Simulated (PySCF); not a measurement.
Compound: C₄H₁₂Ge₂.
Z-matrix (Å and degrees, PBE0-D3(BJ)/def2-SVP geometry), rows numbered from 1:
```
C 
C   1  1.3335
C   2  1.4977  1  125.00
C   3  1.5393  2  113.77  1  -114.62
Ge  4  1.9699  3  113.81  2   -60.45
Ge  4  1.9668  3  111.07  2   174.69
H   1  1.0931  2  121.43  3   179.44
H   1  1.0955  2  121.43  3    -0.87
H   2  1.0981  1  118.61  3  -179.06
H   3  1.1040  2  108.85  1     8.16
H   3  1.1062  2  109.00  1   123.46
H   4  1.1041  3  109.19  2    58.12
H   5  1.5426  4  108.93  3   -46.63
H   5  1.5412  4  111.84  3    73.62
H   5  1.5411  4  109.82  3  -165.89
H   6  1.5427  4  109.91  3    68.25
H   6  1.5432  4  109.46  3   -50.91
H   6  1.5398  4  110.49  3  -171.42
```

Level: PBE0/pcSseg-1 and wB97X-D/def2-SVPD in PySCF, non-relativistic, on one gas-phase PBE0-D3(BJ)/def2-SVP geometry that isn't relaxed in the solvent. The solvent is an IEF-PCM continuum (van der Waals radii × 1.2). Only the electrostatic response of the medium enters. Spin–orbit coupling is left out although an atom past zinc is present.

Gas phase at PBE0/pcSseg-1: HOMO -7.55 eV, LUMO 0.05 eV, dipole 0.58 D.

**Question.** What does the continuum do to the energy, the frontier levels and the dipole at PBE0/pcSseg-1 in acetone and dimethylsulfoxide?

**Answer.** 
```csv
solvent,ε,E(solvent) − E(gas) (kcal/mol),polarisation term (kcal/mol),distortion of the solute (kcal/mol),HOMO (eV),LUMO (eV),dipole (D)
acetone,20.49,-1.54,-1.65,0.11,-7.47,0.15,0.71
dimethylsulfoxide,46.83,-1.61,-1.74,0.13,-7.47,0.15,0.72
```

Polarisation term: ½ Σ q·V over the induced surface charges. Distortion: the rise of the solute's own energy as its density leaves the gas-phase optimum. From acetone to dimethylsulfoxide the lowering changes by a factor 1.05, Onsager's factor (ε − 1)/(2ε + 1) by 1.04 and ε itself by 2.3.

**Question.** Which Hirshfeld charges (PBE0/pcSseg-1) respond most in acetone (means over atoms taken as equivalent)?

**Answer.** 
```tsv
atoms	environment	gas (e)	solvent (e)	change
C1	terminal =CH2 carbon	-0.104	-0.112	-0.008
H12	methine hydrogen	+0.031	+0.035	+0.004
H10/H11	methylene hydrogen	+0.038	+0.041	+0.003
C2	alkene CH carbon	-0.038	-0.041	-0.003
H8	vinylic hydrogen	+0.044	+0.047	+0.003
H9	vinylic hydrogen	+0.040	+0.043	+0.003
C4	sp3 carbon bound to germanium	-0.173	-0.171	+0.002
H13 (×6)	Ge–H hydrogen	-0.072	-0.073	-0.001
H7	vinylic hydrogen	+0.047	+0.048	+0.001
Ge5/Ge6	germanium bonded to C and 3 H	+0.291	+0.291	0.000
C3	allylic carbon	-0.072	-0.072	0.000
```

Gas phase at wB97X-D/def2-SVPD: HOMO -9.40 eV, LUMO 1.67 eV, dipole 0.57 D.

**Question.** What does the continuum do to the energy, the frontier levels and the dipole at wB97X-D/def2-SVPD in acetone?

**Answer.** 
| solvent | ε | E(solvent) − E(gas) (kcal/mol) | polarisation term (kcal/mol) | distortion of the solute (kcal/mol) | HOMO (eV) | LUMO (eV) | dipole (D) |
| --- | --- | --- | --- | --- | --- | --- | --- |
| acetone | 20.49 | -1.59 | -1.74 | 0.15 | -9.31 | 1.79 | 0.71 |

**Question.** How does the static polarisability (wB97X-D/def2-SVPD, frozen core, with the continuum's full static response) change?

**Answer.** 
| medium | isotropic (au) | principal values (au) | ⟨r²⟩ of the electrons (bohr²) |
| --- | --- | --- | --- |
| gas | 113.5 | 92.5, 116.1, 132.0 | 1802.8 |
| acetone | 156.3 | 135.0, 159.5, 174.4 | 1803.4 |

The isotropic value in acetone is 1.38 times the gas-phase one; no cavity-field correction is applied. ⟨r²⟩ is taken about the centre of nuclear charge.

On one thread of an Arm Neoverse V2, shared host, this took 36 s wall and 1.3 GiB of memory at its peak. This is the whole shielding run at PBE0/pcSseg-1 in dimethylsulfoxide, SCF included.

wB97X-D is run here without its empirical dispersion term; that term would change no orbital, density or response property at a fixed geometry.
